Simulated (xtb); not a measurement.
xtb input (GFN1-xTB):

```bash
xtb mol.xyz --gfn 1 --opt tight --chrg 0 --uhf 1
```
mol.xyz:
```
2

Pd    -0.00000000    -0.00000000    -0.03278078
H      0.00000000     0.00000000     1.50791597
```

End of the output:

```
         :::::::::::::::::::::::::::::::::::::::::::::::::::::
         ::                     SUMMARY                     ::
         :::::::::::::::::::::::::::::::::::::::::::::::::::::
         :: total energy              -4.905655499319 Eh    ::
         :: gradient norm              0.000004160331 Eh/a0 ::
         :: HOMO-LUMO gap              6.100721402468 eV    ::
         ::.................................................::
         :: SCC energy                -4.910712827149 Eh    ::
         :: -> electrostatic           0.008601119237 Eh    ::
         :: repulsion energy           0.005224502172 Eh    ::
         :: dispersion energy         -0.000167174342 Eh    ::
         :: halogen bond corr.         0.000000000000 Eh    ::
         :: add. restraining           0.000000000000 Eh    ::
         :: total charge               0.000000000028 e     ::
         :::::::::::::::::::::::::::::::::::::::::::::::::::::

           -------------------------------------------------
          |                Property Printout                |
           -------------------------------------------------

    * Orbital Energies and Occupations

         #    Occupation            Energy/Eh            Energy/eV
      -------------------------------------------------------------
         1        2.0000           -0.4311377             -11.7319
         2        2.0000           -0.3924900             -10.6802
         3        2.0000           -0.3924900             -10.6802
         4        2.0000           -0.3924900             -10.6802
         5        2.0000           -0.3924900             -10.6802
         6        1.0000           -0.3592869              -9.7767 (HOMO)
         7                         -0.1350896              -3.6760 (LUMO)
         8                         -0.0661880              -1.8011
         9                         -0.0661880              -1.8011
        10                          0.0095613               0.2602
        11                          0.8328670              22.6635
      -------------------------------------------------------------
                  HL-Gap            0.2241974 Eh            6.1007 eV
             Fermi-level           -0.3112091 Eh           -8.4684 eV

  Mulliken/CM5 charges         n(s)   n(p)   n(d)
     1Pd    0.16031  0.15335   0.268  0.195  9.376
     2H    -0.16031 -0.15335   1.160  0.000  0.000

Wiberg/Mayer (AO) data.
largest (>0.10) Wiberg bond orders for each atom

 ---------------------------------------------------------------------------
     #   Z sym  total        # sym  WBO       # sym  WBO       # sym  WBO
 ---------------------------------------------------------------------------
     1  46 Pd   0.946 --     2 H    0.946
     2   1 H    0.946 --     1 Pd   0.946
 ---------------------------------------------------------------------------

Topologies differ in total number of bonds
Writing topology from bond orders to xtbtopo.mol

 dipole moment from electron density (au)
     X       Y       Z
   0.0000   0.0000  -1.4257  total (Debye):    3.624

           -------------------------------------------------
          |                Geometry Summary                 |
           -------------------------------------------------

      molecular mass/u    :      107.4232683
   center of mass at/Å    :        0.0000000       0.0000000      -0.0139044
  moments of inertia/u·Å² :        0.0000000E+00   0.2342508E+01   0.2342508E+01
rotational constants/cm⁻¹ :             Infinity   0.7196403E+01   0.7196403E+01

 * 1 selected distances

     #   Z          #   Z                                           value/Å
     0   0          0   0                                         0.0000000 (max)

 * 0 distinct bonds (by element types)

   Z      Z             #   av. dist./Å        max./Å        min./Å

optimized geometry written to: xtbopt.xyz

           -------------------------------------------------
          | TOTAL ENERGY               -4.905655499319 Eh   |
          | GRADIENT NORM               0.000004160331 Eh/α |
          | HOMO-LUMO GAP               6.100721402468 eV   |
           -------------------------------------------------

------------------------------------------------------------------------
Note: The following floating-point exceptions are signalling: IEEE_DIVIDE_BY_ZERO IEEE_DENORMAL
normal termination of xtb
------------------------------------------------------------------------
 total:
 SCF:
 ANC optimizer:
```
